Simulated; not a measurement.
Rb I, 37 electrons, occupied as [Kr] 5s1 (the NIST ground configuration). Method: non-relativistic Kohn-Sham, PBE, spin-polarised, spherical densities, point nucleus; open shells are filled with parallel spins first (spin-orbit coupling, left out, can overturn this in heavy ions); relativity is left out, which matters for an element this heavy; computed with a radial shooting solver on a logarithmic mesh with Libxc functionals.

Local quantities along the radius. ELF = 1/(1 + alpha^2) is the electron localisation function; alpha = (tau - tau_W)/tau_unif compares the Pauli kinetic energy density with that of the uniform gas (summed over spins); -r V(r) is the screened charge that the Kohn-Sham potential of spin up presents (atomic units); 4 pi r^2 rho is in e/bohr.

r (bohr),ELF,alpha,-r V(r),4 pi r^2 rho
0.002468,1.000,0.01907,36.64,2.236
0.003345,1.000,0.02081,36.50,3.850
0.004497,0.999,0.02335,36.32,6.390
0.006094,0.999,0.02740,36.06,10.43
0.008194,0.999,0.03384,35.73,16.15
0.0111,0.998,0.04538,35.27,23.94
0.01493,0.996,0.06672,34.68,32.71
0.02023,0.987,0.1133,33.90,40.93
0.0272,0.953,0.2222,32.93,45.25
0.03687,0.790,0.5154,31.67,43.92
0.04957,0.436,1.138,30.15,39.31
0.06718,0.303,1.516,28.26,38.65
0.09032,0.524,0.9535,26.14,46.52
0.1224,0.761,0.5607,23.62,54.80
0.1646,0.715,0.6312,20.84,49.29
0.223,0.337,1.403,17.71,34.99
0.2999,0.350,1.362,14.58,32.96
0.4064,0.716,0.6296,11.44,39.13
0.5464,0.764,0.5556,8.633,31.61
0.7405,0.437,1.134,6.276,15.06
1.004,0.202,1.988,4.427,7.341
1.349,0.699,0.6562,3.186,6.491
1.829,0.833,0.4471,2.136,4.433
2.459,0.542,0.9185,1.397,1.757
3.332,0.119,2.719,0.9397,0.5061
4.48,0.575,0.8589,0.8063,0.2658
6.072,0.994,0.07808,0.6410,0.1605
8.163,1.000,0.007328,0.4666,0.05388
11.06,1.000,0.0004840,0.3738,0.008077
14.87,1.000,0.00002287,0.1782,0.0004447

On this mesh the ELF has minima near r = 0.067, 0.26, 1.0, 3.3 bohr, which separate the shells, and maxima near 0.14 (0.78), 0.47 (0.78), 1.8 (0.83).

Timing: the calculation behind this took 3.1 s of wall time on one thread (processor not recorded).
